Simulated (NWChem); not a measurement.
Species: BNH6; SMILES of its parts B.N

```xyz
8

B      0.0000     0.0000     0.9258
H      1.1609     0.2125     1.2515
H     -0.7645     0.8992     1.2515
H     -0.3965    -1.1116     1.2515
N      0.0000     0.0000    -0.7099
H      0.6142    -0.7264    -1.0797
H      0.3220     0.8951    -1.0797
H     -0.9362    -0.1687    -1.0797
```
Atoms are numbered in this order, from 1.

Program: NWChem. Geometry optimised at PBE0/def2-SVP; all other runs use it. Pople sets run with spherical d functions.

```
quantity                                                        level  value
---------------------------------------------  ----------------------  -----
dipole (D)                                               B97-2/6-31G*   5.71
anisotropy (bohr³), static                              PBE/def2-SVPD    2.1
charge (e), Mulliken N5                           Hartree-Fock/6-31G*    ___
vertical, lowest triplet (eV)                  PBE/6-31G*, full TDDFT    ___
first 1s excitation (eV), B K edge, unshifted      PBE0/6-311G**, TDA    ___
highest harmonic frequency (cm⁻¹)                       PBE0/def2-SVP   3614
```

Question: Fill in the missing entries.

Answer: 
- charge (e), Mulliken N5, value: -0.95
- vertical, lowest triplet (eV), value: 6.04
- first 1s excitation (eV), B K edge, unshifted, value: 181.2
